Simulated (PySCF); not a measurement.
Compound: C₄H₉FOSi.
Numbering: `[F:1][SiH:2]1[CH2:3][CH2:4][O:5][CH2:6][CH2:7]1`

Geometry (PBE0-D3(BJ)/def2-SVP, Å), atoms numbered from 1 in this order:
```
atom  x, y, z in Å
F1     0.687   -0.413   -2.345
Si2    0.414   -1.110   -0.888
C3    -1.339   -0.715   -0.370
C4    -1.405    0.712    0.188
O5    -0.480    0.950    1.216
C6     0.855    1.071    0.798
C7     1.484   -0.267    0.392
H8     0.691   -2.565   -1.053
H9    -1.652   -1.431    0.410
H10   -2.038   -0.831   -1.215
H11   -2.398    0.910    0.620
H12   -1.257    1.441   -0.635
H13    0.926    1.790   -0.045
H14    1.401    1.512    1.646
H15    1.549   -0.923    1.278
H16    2.513   -0.118    0.023
```

NICS is the negative of the GIAO shielding at a point without a nucleus: at the ring centre (0) and 1 Å above and below it (1); zz is the component along the ring normal. Level: GIAO PBE0/pcSseg-1 (PySCF, non-relativistic, gas phase) on the PBE0-D3(BJ)/def2-SVP geometry, one conformer.

Ring bond lengths (Å), with Mayer bond orders in brackets: Si2–C3 1.870 (0.91), C3–C4 1.533 (1.02), C4–O5 1.404 (0.94), O5–C6 1.404 (0.94), C6–C7 1.533 (1.02), C7–Si2 1.870 (0.91).

Give the NICS values of each ring in ppm.

```
              ring                                                    type  NICS(0)  NICS(1), two faces  NICS(1)zz, two faces  rms pucker (Å)  centre to ring atoms, mean (Å)
Si2–C3–C4–O5–C6–C7  6-membered ring with O and Si; formal bonds all single     -0.8         -1.9 / -0.7             3.4 / 4.0            0.23                            1.54
```

What can be read from them?

- Si2–C3–C4–O5–C6–C7: mean NICS(1)zz 3.7 ppm, deshielded. Si2, C3, C4, C6, C7 have four or more neighbours, so the value isn't read as a sign of a π ring current.

At the second NICS(1) probe listed for ring Si2–C3–C4–O5–C6–C7, 1 Å off the ring, what do the in-plane components average?

The isotropic value is a third of the trace: (3 × -0.7 − (4.0))/2 = -3.0 ppm.

What are the shieldings of the ring atoms and their hydrogens in the same run (means over atoms taken as equivalent)?

```json
{"atoms": "Si2", "environment": "fluorine-bound silicon", "σ isotropic (ppm)": "335.0", "principal values of the symmetric part, first atom (ppm)": "277.0, 330.4, 397.5"}
{"atoms": "C3 (×2)", "environment": "sp3 carbon bound to silicon", "σ isotropic (ppm)": "167.8", "principal values of the symmetric part, first atom (ppm)": "153.6, 169.0, 181.0"}
{"atoms": "C4 (×2)", "environment": "sp3 carbon bound to oxygen", "σ isotropic (ppm)": "116.9", "principal values of the symmetric part, first atom (ppm)": "86.3, 96.2, 168.1"}
{"atoms": "O5", "environment": "cyclic ether oxygen", "σ isotropic (ppm)": "284.4", "principal values of the symmetric part, first atom (ppm)": "238.0, 293.0, 322.3"}
{"atoms": "H8", "environment": "Si–H hydrogen", "σ isotropic (ppm)": "26.12", "principal values of the symmetric part, first atom (ppm)": "22.7, 24.2, 31.5"}
{"atoms": "H9 (×2)", "environment": "methylene hydrogen", "σ isotropic (ppm)": "30.50", "principal values of the symmetric part, first atom (ppm)": "27.0, 28.2, 36.2"}
{"atoms": "H10 (×2)", "environment": "methylene hydrogen", "σ isotropic (ppm)": "30.57", "principal values of the symmetric part, first atom (ppm)": "27.1, 27.5, 37.2"}
{"atoms": "H11 (×2)", "environment": "methylene hydrogen", "σ isotropic (ppm)": "27.08", "principal values of the symmetric part, first atom (ppm)": "21.8, 26.7, 32.8"}
{"atoms": "H12 (×2)", "environment": "methylene hydrogen", "σ isotropic (ppm)": "27.81", "principal values of the symmetric part, first atom (ppm)": "23.4, 27.7, 32.3"}
```

How do the values depend on the level or the medium?

| level | NICS(0), Si2–C3–C4–O5–C6–C7 | mean NICS(1)zz, Si2–C3–C4–O5–C6–C7 |
| --- | --- | --- |
| PBE0/pcSseg-1, gas | -0.8 | 3.7 |
| wB97X-D/pcSseg-1, gas | -0.8 | 3.5 |
| PBE0/pcSseg-1, IEF-PCM water | -0.8 | 3.7 |

The geometry is the same throughout; the continuum's cavity takes Bondi-type radii × 1.2.

Wall times with 16 atoms in the input: PBE0/pcSseg-1 NMR shielding (2 runs), 42 to 51 s each; wB97X-D/pcSseg-1 NMR shielding, 47 s. They ran on one thread of Arm Neoverse N1. This isn't a like-for-like benchmark. The hosts were shared with other jobs, which can slow a run.
